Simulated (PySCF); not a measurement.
Someone meant to run M06/def2-SVP (PySCF) on AlI$_{2}$, doublet, geometry from GFN2-xTB (such geometries of metal compounds can be far from the true shape) (the spin is typed, not shown lowest) (core potentials on I).

Here is a job for PySCF.
```python
from pyscf import gto, scf, dft

mol = gto.M(
    atom='''
Al    0.000000    0.000000    0.000000
I     0.000000    0.000000    2.590067
I    -0.000000   -0.000000   -2.590067
''',
    basis='def2-svp',
    ecp={'I': 'def2-svp'},
    charge=0,
    spin=3,
    verbose=4,
)

mf = dft.UKS(mol)
mf.xc = 'm06'
mf.kernel()
```

It wrote (shortened):

```
PySCF version 2.14.0

[INPUT] verbose = 4
[INPUT] num. atoms = 3
[INPUT] num. electrons = 63
[INPUT] charge = 0
[INPUT] spin (= nelec alpha-beta = 2S) = 3
[INPUT] symmetry False subgroup None
[INPUT] Mole.unit = angstrom
[INPUT] Symbol           X                Y                Z      unit          X                Y                Z       unit  Magmom
[INPUT]  1 Al     0.000000000000   0.000000000000   0.000000000000 AA    0.000000000000   0.000000000000   0.000000000000 Bohr   0.0
[INPUT]  2 I      0.000000000000   0.000000000000   2.590067000000 AA    0.000000000000   0.000000000000   4.894517274274 Bohr   0.0
[INPUT]  3 I      0.000000000000   0.000000000000  -2.590067000000 AA    0.000000000000   0.000000000000  -4.894517274274 Bohr   0.0

nuclear repulsion = 196.648606198411
number of shells = 28
number of NR pGTOs = 158
number of NR cGTOs = 70
basis = def2-svp
ecp = {'I': 'def2-svp'}

******** <class 'pyscf.dft.uks.UKS'> ********
method = UKS
initial guess = minao
damping factor = 0
level_shift factor = 0
DIIS = <class 'pyscf.scf.diis.CDIIS'>
diis_start_cycle = 1
diis_space = 8
diis_damp = 0
SCF conv_tol = 1e-09
SCF conv_tol_grad = None
SCF max_cycles = 50
direct_scf = True
direct_scf_tol = 1e-13
number electrons alpha = 33  beta = 30
XC library pyscf.dft.libxc version 7.1.2
    S. Lehtola, C. Steigemann, M. J. T. Oliveira, and M. A. L. Marques,  SoftwareX 7, 1–5 (2018)
XC functionals = m06
    Y. Zhao and D. G. Truhlar,  Theor. Chem. Acc. 120, 215 (2008)
    Y. Zhao and D. G. Truhlar,  Theor. Chem. Acc. 120, 215 (2008)
radial grids:
    Treutler-Ahlrichs [JCP 102, 346 (1995); DOI:10.1063/1.469408] (M4) radial grids

becke partition: Becke, JCP 88, 2547 (1988); DOI:10.1063/1.454033
pruning grids: <function nwchem_prune>
grids dens level: 3
symmetrized grids: False
atomic radii adjust function: <function treutler_atomic_radii_adjust>
small_rho_cutoff = 0
Set gradient conv threshold to 3.16228e-05
tot grids = 63096
init E= -775.266925133493

cycle= 1 E= -835.039305192328  delta_E= -59.8  |g|= 2.55  |ddm|= 8.69
cycle= 2 E= -834.627791470413  delta_E= 0.412  |g|= 2.33  |ddm|= 9.51

cycle= 3 E= -837.472747143444  delta_E= -2.84  |g|= 0.539  |ddm|= 6.39

cycle= 4 E= -837.7096397747  delta_E= -0.237  |g|= 0.268  |ddm|= 1.68

cycle= 5 E= -837.774157910325  delta_E= -0.0645  |g|= 0.0324  |ddm|= 0.42

cycle= 6 E= -837.775433341913  delta_E= -0.00128  |g|= 0.00855  |ddm|= 0.115

cycle= 7 E= -837.775493532688  delta_E= -6.02e-05  |g|= 0.00136  |ddm|= 0.0239

cycle= 8 E= -837.775495804552  delta_E= -2.27e-06  |g|= 0.000231  |ddm|= 0.0046

cycle= 9 E= -837.775495913265  delta_E= -1.09e-07  |g|= 7.08e-05  |ddm|= 0.00106

cycle= 10 E= -837.775495888504  delta_E= 2.48e-08  |g|= 0.000164  |ddm|= 0.000494

cycle= 11 E= -837.775495921258  delta_E= -3.28e-08  |g|= 2.31e-05  |ddm|= 0.000422

cycle= 12 E= -837.775495922001  delta_E= -7.43e-10  |g|= 2.6e-06  |ddm|= 6.31e-05

Extra cycle  E= -837.775495922024  delta_E= -2.27e-11  |g|= 2.29e-06  |ddm|= 1.83e-05
converged SCF energy = -837.775495922024  <S^2> = 3.755314  2S+1 = 4.0026561
```

Q: Diagnose this run.

A: The spin was typed as 3, another state of the same parity. The run ends without an error, but with the wrong result: -837.77550 Eh against -837.92095 Eh for the correct input (91.3 kcal/mol). Signs: electrons (alpha, beta) 33, 30 in place of 32, 31; <S^2> 3.76 in place of 0.75. Mend: spin=1.
```diff
     charge=0,
-    spin=3,
+    spin=1,
 )
```
